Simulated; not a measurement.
# Worked example: C3H8AlCl + MgH(SH) → C3H9AlS + MgHCl

Species: C3H8AlCl `C[CH](C)[AlH][Cl]`, singlet; MgH(SH), singlet; C3H9AlS `C[CH](C)[AlH][SH]`, singlet; MgHCl `[MgH][Cl]`, singlet. The partners trade Cl for SH: Al–Cl and Mg–SH bonds give way to Al–SH and Mg–Cl.

Shapes, held fixed at every level: PBE0-D4/def2-TZVP. Flexible molecules stand in one conformer, not always the lowest. Programs: an electronic-structure code. Electronic energies: no zero-point or thermal term.

At CCSD(T)/def2-TZVPP; 1 Eh = 2625.50 kJ/mol:

| species | energy (Eh) |
| --- | --- |
| C3H8AlCl | -820.704668 |
| MgH(SH) | -598.773789 |
| C3H9AlS | -759.286401 |
| MgHCl | -660.200097 |

Work out ΔE of the reaction at this level.


1. Products less reactants: (-759.286401) + (-660.200097) − [(-820.704668) + (-598.773789)] = -0.008041 Eh = -21.1 kJ/mol.

Other levels give -22.3 (PBE0-D4/def2-TZVPP) to -20.6 kJ/mol (B2PLYP/def2-TZVPP). No measured value is set beside it here. Outer-core shells of Mg are correlated in most correlated rows, in sets that cover them unevenly.

Time and hardware: 27 timed runs behind this (inputs of 3 to 14 atoms) took 0.4 s to 15 min of wall time each (median 3.5 s), on 2 to 4 threads of Arm Neoverse V1 (where recorded). Some hosts were shared with other jobs. The program was a development build.
